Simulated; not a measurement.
## Nudged elastic band run: CH$_{4}$B$_{2}$O$_{3}$S

Input file:

```yaml
crystal:
  periodic: [false, false, false]
  atoms:
    - { symbol: O, position_ang: [-1.84188, -2.152191, -0.076649] }
    - { symbol: B, position_ang: [-0.938703, -1.143583, 0.038429] }
    - { symbol: O, position_ang: [0.02158, -0.904826, -0.9823] }
    - { symbol: B, position_ang: [0.884164, 0.123428, -0.728279] }
    - { symbol: C, position_ang: [0.70324, 0.851275, 0.690849] }
    - { symbol: O, position_ang: [0.623046, 2.261424, 0.666293] }
    - { symbol: S, position_ang: [-0.836719, -0.014371, 1.47046] }
    - { symbol: H, position_ang: [-1.724826, -2.657293, -0.905506] }
    - { symbol: H, position_ang: [1.704948, 0.448535, -1.558807] }
    - { symbol: H, position_ang: [1.545382, 0.612368, 1.375599] }
    - { symbol: H, position_ang: [-0.074932, 2.518234, 0.03061] }
basis:
  gaussian: { orbitals: def2-SVP }
hamiltonian:
  xc: blyp
neb:
  order_check: false
  images: 2
  f_tol: 0.03
  max_iterations: 60
  climbing: false
  final_atoms:
    - { symbol: O, position_ang: [-1.73176021, -2.32833313, 0.0284349] }
    - { symbol: B, position_ang: [-0.9066583, -1.24315349, -0.00151191] }
    - { symbol: O, position_ang: [0.03509041, -0.91263849, -0.8846931] }
    - { symbol: B, position_ang: [0.78082876, 0.35934746, -0.63698872] }
    - { symbol: C, position_ang: [0.16426445, 0.96496447, 0.70909214] }
    - { symbol: O, position_ang: [0.52223266, 2.090161, 1.30606147] }
    - { symbol: S, position_ang: [-1.0961469, 0.03683891, 1.43837033] }
    - { symbol: H, position_ang: [-1.56732563, -2.91867292, -0.73358144] }
    - { symbol: H, position_ang: [1.99458118, 0.19127389, -0.4461785] }
    - { symbol: H, position_ang: [0.62758345, 1.20454306, -1.53136148] }
    - { symbol: H, position_ang: [1.24261013, 2.49866924, 0.77305532] }
  initial_path:
    images:
      - { positions_ang: [[-1.84188, -2.152191, -0.076649], [-0.938703, -1.143583, 0.038429], [0.02158, -0.904826, -0.9823], [0.884164, 0.123428, -0.728279], [0.70324, 0.851275, 0.690849], [0.623046, 2.261424, 0.666293], [-0.836719, -0.014371, 1.47046], [-1.724826, -2.657293, -0.905506], [1.704948, 0.448535, -1.558807], [1.545382, 0.612368, 1.375599], [-0.074932, 2.518234, 0.03061]] }
      - { positions_ang: [[-1.59041419, -2.21038631, -0.24016867], [-1.20465018, -0.87779078, -0.24529843], [-0.36686057, -0.39547046, -1.30118881], [0.8027942, 0.15129705, -0.69994071], [0.52914114, 0.69302596, 0.76486882], [0.67418169, 2.091207, 0.87331699], [-1.13116682, 0.15316646, 1.30493747], [-0.97761238, -2.57294897, -0.31196543], [1.65322547, -0.19545244, -1.07880103], [1.70285363, 0.6075878, 0.62303293], [-0.02619199, 2.49876467, 0.33190586]] }
      - { positions_ang: [[-1.55370759, -2.26910035, -0.2051407], [-1.19396862, -0.91098094, -0.25861206], [-0.3623571, -0.39807462, -1.26865318], [0.76834912, 0.22993688, -0.66951062], [0.34948263, 0.73092245, 0.77094987], [0.64057724, 2.03411933, 1.08657315], [-1.21764279, 0.17023643, 1.29424091], [-0.92511225, -2.66007561, -0.25465725], [1.74976987, -0.28120614, -0.70792486], [1.39692078, 0.80497949, -0.34595389], [0.41298872, 2.49224308, 0.57938763]] }
      - { positions_ang: [[-1.73176021, -2.32833313, 0.0284349], [-0.9066583, -1.24315349, -0.00151191], [0.03509041, -0.91263849, -0.8846931], [0.78082876, 0.35934746, -0.63698872], [0.16426445, 0.96496447, 0.70909214], [0.52223266, 2.090161, 1.30606147], [-1.0961469, 0.03683891, 1.43837033], [-1.56732563, -2.91867292, -0.73358144], [1.99458118, 0.19127389, -0.4461785], [0.62758345, 1.20454306, -1.53136148], [1.24261013, 2.49866924, 0.77305532]] }
```

Command:

```bash
$ dft run input.yaml --threads 2 --pin off --max-ram 3072MiB --backend cpu --events-out ev --progress --plain --runs-dir out
```

Output, in part (warnings, iteration lines, the closing report on the highest movable image, with atoms numbered from 0):

```
NEB end point (image 0): max|allowed force component| = 2.423e-3 eV/Å (the criterion of neb.relax_end_points is 1.000e-2)
NEB end point (image 3): max|allowed force component| = 1.412e-2 eV/Å (the criterion of neb.relax_end_points is 1.000e-2)
NEB iter   1: max|band force component| = 2.890e1 eV/Å  barrier→ = 12.7944 eV  barrier← = 12.4379 eV  Δτ_max = 0.1930 Å  (129 SCF iters)
NEB iter   2: max|band force component| = 5.922e0 eV/Å  barrier→ = 4.8804 eV  barrier← = 4.5239 eV  Δτ_max = 0.1958 Å  (72 SCF iters)
NEB iter   3: max|band force component| = 2.756e0 eV/Å  barrier→ = 3.3075 eV  barrier← = 2.9510 eV  Δτ_max = 0.1962 Å  (74 SCF iters)
NEB iter   4: max|band force component| = 7.553e-1 eV/Å  barrier→ = 2.4396 eV  barrier← = 2.0831 eV  Δτ_max = 0.1983 Å  (73 SCF iters)
NEB iter   5: max|band force component| = 9.086e-1 eV/Å  barrier→ = 2.2094 eV  barrier← = 1.8529 eV  Δτ_max = 0.1020 Å  (74 SCF iters)
NEB iter   6: max|band force component| = 2.736e0 eV/Å  barrier→ = 2.1432 eV  barrier← = 1.7867 eV  Δτ_max = 0.0502 Å  (68 SCF iters)
NEB iter   7: max|band force component| = 8.342e-1 eV/Å  barrier→ = 2.0988 eV  barrier← = 1.7423 eV  Δτ_max = 0.1004 Å  (61 SCF iters)
NEB iter   8: max|band force component| = 5.299e-1 eV/Å  barrier→ = 1.9369 eV  barrier← = 1.5804 eV  Δτ_max = 0.1009 Å  (67 SCF iters)
NEB iter   9: max|band force component| = 6.691e-1 eV/Å  barrier→ = 1.7822 eV  barrier← = 1.4257 eV  Δτ_max = 0.1009 Å  (63 SCF iters)
NEB iter  10: max|band force component| = 6.935e-1 eV/Å  barrier→ = 1.6269 eV  barrier← = 1.2704 eV  Δτ_max = 0.1006 Å  (62 SCF iters)
NEB iter  11: max|band force component| = 6.514e-1 eV/Å  barrier→ = 1.4692 eV  barrier← = 1.1127 eV  Δτ_max = 0.1004 Å  (61 SCF iters)
NEB iter  12: max|band force component| = 5.488e-1 eV/Å  barrier→ = 1.3006 eV  barrier← = 0.9441 eV  Δτ_max = 0.1001 Å  (62 SCF iters)
NEB iter  13: max|band force component| = 5.630e-1 eV/Å  barrier→ = 1.1398 eV  barrier← = 0.7833 eV  Δτ_max = 0.1004 Å  (59 SCF iters)
NEB iter  14: max|band force component| = 6.016e-1 eV/Å  barrier→ = 1.0065 eV  barrier← = 0.6500 eV  Δτ_max = 0.0502 Å  (60 SCF iters)
NEB iter  15: max|band force component| = 4.581e-1 eV/Å  barrier→ = 0.9238 eV  barrier← = 0.5673 eV  Δτ_max = 0.0501 Å  (62 SCF iters)
NEB iter  16: max|band force component| = 3.996e-1 eV/Å  barrier→ = 0.8864 eV  barrier← = 0.5299 eV  Δτ_max = 0.0501 Å  (62 SCF iters)
NEB iter  17: max|band force component| = 3.102e-1 eV/Å  barrier→ = 0.8431 eV  barrier← = 0.4866 eV  Δτ_max = 0.0501 Å  (62 SCF iters)
NEB iter  18: max|band force component| = 2.236e-1 eV/Å  barrier→ = 0.8146 eV  barrier← = 0.4581 eV  Δτ_max = 0.0503 Å  (61 SCF iters)
NEB iter  19: max|band force component| = 6.518e-1 eV/Å  barrier→ = 0.8044 eV  barrier← = 0.4479 eV  Δτ_max = 0.0250 Å  (61 SCF iters)
NEB iter  20: max|band force component| = 1.829e-1 eV/Å  barrier→ = 0.7739 eV  barrier← = 0.4174 eV  Δτ_max = 0.0489 Å  (62 SCF iters)
NEB iter  21: max|band force component| = 1.290e-1 eV/Å  barrier→ = 0.7401 eV  barrier← = 0.3836 eV  Δτ_max = 0.1009 Å  (60 SCF iters)
NEB iter  22: max|band force component| = 1.884e-1 eV/Å  barrier→ = 0.7058 eV  barrier← = 0.3493 eV  Δτ_max = 0.0406 Å  (60 SCF iters)
NEB iter  23: max|band force component| = 1.626e-1 eV/Å  barrier→ = 0.6824 eV  barrier← = 0.3259 eV  Δτ_max = 0.0366 Å  (60 SCF iters)
NEB iter  24: max|band force component| = 9.014e-2 eV/Å  barrier→ = 0.7263 eV  barrier← = 0.3698 eV  Δτ_max = 0.0250 Å  (60 SCF iters)
NEB iter  25: max|band force component| = 1.149e-1 eV/Å  barrier→ = 0.6779 eV  barrier← = 0.3214 eV  Δτ_max = 0.0279 Å  (62 SCF iters)
NEB iter  26: max|band force component| = 1.671e-1 eV/Å  barrier→ = 0.7047 eV  barrier← = 0.3482 eV  Δτ_max = 0.0139 Å  (62 SCF iters)
NEB iter  27: max|band force component| = 2.537e-1 eV/Å  barrier→ = 0.6941 eV  barrier← = 0.3376 eV  Δτ_max = 0.0070 Å  (62 SCF iters)
NEB iter  28: max|band force component| = 2.982e-2 eV/Å  barrier→ = 0.6938 eV  barrier← = 0.3373 eV  Δτ_max = 0.0000 Å  (125 SCF iters)
Total energy: -19422.65152429 eV, -713.7692783715 hartree
Atom 0 at    -1.910695    -2.096118    -0.254383 Å, force     0.005340    -0.004423    -0.009147 eV/Å
Atom 1 at    -0.973187    -1.124276    -0.083963 Å, force     0.032759    -0.045306     0.094802 eV/Å
Atom 2 at     0.324523    -1.223410    -0.599910 Å, force     0.021731    -0.030227     0.100138 eV/Å
Atom 3 at     1.191567    -0.179516    -0.299294 Å, force     0.112958    -0.113183     0.369470 eV/Å
Atom 4 at     0.450811     0.984287     0.443480 Å, force     0.069833    -0.124512     0.280187 eV/Å
Atom 5 at     0.972750     2.122571     1.036569 Å, force     0.217571    -0.310996     0.765896 eV/Å
Atom 6 at    -1.308717     0.435861     0.837678 Å, force     0.085409    -0.135017     0.266054 eV/Å
Atom 7 at    -1.548587    -2.865840    -0.736080 Å, force    -0.014843     0.007094    -0.022567 eV/Å
Atom 8 at     2.259975    -0.086887    -0.861533 Å, force     0.050086    -0.048360     0.196518 eV/Å
Atom 9 at     0.352432     1.201941    -0.626068 Å, force    -0.629215     0.801591    -1.894795 eV/Å
Atom 10 at     0.254427     2.774387     1.164202 Å, force     0.048372     0.003340    -0.146557 eV/Å
Dipole moment:    -0.068111     0.025519    -0.206023 e Å
```

The run converged. No image climbed, so the highest image needn't sit at the top of the path. A band with more images between the same ends climbed to 3.90 eV, so this one has probably stepped over the top. So few images can step over the top or miss a turn of the path. The orbitals stay closed-shell, which can raise the energy where a bond breaks towards radicals; this wasn't checked here.

Final band (atoms are numbered from 1 in the order of the input):

```
image  path coordinate (Å)  energy (eV)  C5–H10 (Å)  B4–H10 (Å)
    0                 0.00         0.00        1.11        2.26
    1                 2.04         0.65        1.10        1.64
    2                 4.08         0.69        1.10        1.65
    3                 6.11         0.36        2.30        1.24
```

Time of the run: 110 s on 2 threads of Intel(R) Xeon(R) 6975P-C (Granite Rapids), on a shared host, peak memory 0.2 GiB.
